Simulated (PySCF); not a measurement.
C3H4BrCl, SMILES C/C(Cl)=C\Br. Atoms are numbered in the order given.

```xyz
9

C     -1.6851    -1.0687     0.0000
C     -0.1978    -1.0713     0.0000
Cl     0.5215    -2.6714     0.0000
C      0.6505    -0.0318     0.0000
Br     0.0857     1.7669     0.0000
H     -2.0667    -1.5999     0.8869
H     -2.0722    -0.0413     0.0000
H     -2.0667    -1.5999    -0.8869
H      1.7345    -0.1557     0.0000
```
Charge 0, spin multiplicity 1.

The structure is a stationary point at r2SCAN-D4/def2-SVP.

Method: PBE/def2-TZVP run with PySCF.

ESP charges are fitted to the potential on shells at 1.4 to 2.0 van der Waals radii. Atomic charges (e):

```json
[
 {"atom": "C1", "Löwdin": "-0.30", "ESP fit": "-0.38", "IAO": "…", "Mulliken": "-0.32", "meta-Löwdin": "-0.35"},
 {"atom": "C2", "Löwdin": "-0.51", "ESP fit": "0.28", "IAO": "0.00", "Mulliken": "0.07", "meta-Löwdin": "0.03"},
 {"atom": "Cl3", "Löwdin": "0.39", "ESP fit": "-0.13", "IAO": "-0.03", "Mulliken": "-0.11", "meta-Löwdin": "-0.05"},
 {"atom": "C4", "Löwdin": "-0.45", "ESP fit": "-0.39", "IAO": "-0.26", "Mulliken": "-0.16", "meta-Löwdin": "-0.19"},
 {"atom": "Br5", "Löwdin": "0.33", "ESP fit": "0.00", "IAO": "…", "Mulliken": "-0.05", "meta-Löwdin": "-0.01"},
 {"atom": "H6", "Löwdin": "0.14", "ESP fit": "0.13", "IAO": "0.17", "Mulliken": "0.14", "meta-Löwdin": "0.14"},
 {"atom": "H7", "Löwdin": "0.13", "ESP fit": "0.13", "IAO": "0.17", "Mulliken": "0.14", "meta-Löwdin": "0.14"},
 {"atom": "H8", "Löwdin": "0.14", "ESP fit": "0.13", "IAO": "0.17", "Mulliken": "0.14", "meta-Löwdin": "0.14"},
 {"atom": "H9", "Löwdin": "0.14", "ESP fit": "0.23", "IAO": "…", "Mulliken": "0.15", "meta-Löwdin": "0.15"}
]
```

Task: Some entries are withheld; supply them. (The exact figures need the calculation; the answer reports its results.)

Result: 
- C1, IAO: -0.44
- Br5, IAO: 0.04
- H9, IAO: 0.18

Task: Give the Mayer and Wiberg (Löwdin basis) orders of the bonds. (An estimate is asked for; the answer gives what the named calculation found.)

Result: 
```tsv
bond	Mayer	Wiberg
C1–C2	0.98	1.32
C2–Cl3	1.02	1.62
C2–C4	1.85	2.02
C4–Br5	1.10	1.65
C1–H6	0.94	0.88
C1–H7	0.95	0.88
C1–H8	0.94	0.88
C4–H9	0.93	0.86
```
